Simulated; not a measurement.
Q: All-electron atom: the lawrencium ion Lr3+ in [Rn] 5f14. All-electron calculation, non-relativistic Kohn-Sham, exchange-only B88, spin-polarised, spherical densities, point nucleus; relativity is left out, which matters for an element this heavy. Program: a radial shooting solver on a logarithmic mesh with Libxc functionals. Some entries of the table are withheld. Estimate them.

orbital,occ.,eigenvalue (hartree),<1/r> (bohr^-1)
1s,2,-4668.646,102.4
2s,2,-828.9291,24.41
2p,6,-805.1258,(1)
3s,2,-217.0951,9.710
3p,6,-205.1436,9.683
3d,10,-182.7956,9.649
4s,2,-58.40687,4.499
4p,6,-52.66320,4.430
4d,10,(2),4.297
4f,14,-26.77908,4.099
5s,2,-13.45648,2.160
5p,6,(3),2.072
5d,10,-6.80833,(4)
6s,2,-2.48301,(5)
6p,6,-1.81966,0.7968
5f,14,-1.67803,1.428

A: 
(1) 2p <1/r> (bohr^-1): 24.46
(2) 4d eigenvalue (hartree): -41.88934
(3) 5p eigenvalue (hartree): -11.07130
(4) 5d <1/r> (bohr^-1): 1.877
(5) 6s <1/r> (bohr^-1): 0.8972

Cost: the run behind this took 0.5 s of wall time on one thread (processor not recorded).
